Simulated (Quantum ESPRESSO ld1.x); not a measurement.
The numbers below are computed, except where a source is named.
All-electron atom: the radon ion Rn56+ in [Ar] 3d10 4s2. Code: ld1.x of Quantum ESPRESSO 7.5. Model: scalar-relativistic Kohn-Sham, LDA (Slater exchange, Perdew-Wang correlation), spin-polarised, spherical densities, point nucleus.

Radial electron density D(r) = 4 pi r^2 rho(r):

r (bohr)   D(r) (e/bohr)
0.0005836          7.331
0.000658           8.722
0.000736           10.24
0.0008298          12.14
0.0009356          14.37
0.001055           16.96
0.00118            19.75
0.00133            23.19
0.0015             27.13
0.001691           31.62
0.001892           36.33
0.002133           41.98
0.002405           48.24
0.002711           55.10
0.003033           62.00
0.003419           69.83
0.003855           77.98
0.004347           86.26
0.004862           93.88
0.005482           101.6
0.006181           108.6
0.006969           114.3
0.007794           118.4
0.008788           120.9
0.009909           121.4
0.01117            120.0
0.0125             117.2
0.01409            113.2
0.01589            109.1
0.01791            106.1
0.02003            105.4
0.02259            108.0
0.02547            114.4
0.02871            124.5
0.03212            135.9
0.03621            148.2
0.04083            157.6
0.04604            161.5
0.05149            158.8
0.05806            149.6
0.06546            136.8
0.0738             125.0
0.08255            118.9
0.09308            119.8
0.1049             127.3
0.1183             135.9
0.1323             139.0
0.1492             131.9
0.1682             113.2
0.1897             87.11
0.2122             62.25
0.2392             40.53
0.2697             25.97
0.3041             17.18
0.3402             11.81
0.3835             7.411
0.4324             4.005
0.4876             1.758
0.5453            0.6520
0.6149            0.1719
0.6933           0.03323
0.7817          0.004544
0.8743         0.0005017

D(r) has 3 maxima, at r = 0.00960, 0.0464, 0.130 bohr, and minima at 0.0196, 0.0866 bohr, inside which lie 1.89, 11.07 electrons.

Timing: the calculation behind this took 0.7 s of wall time on one thread (processor not recorded).
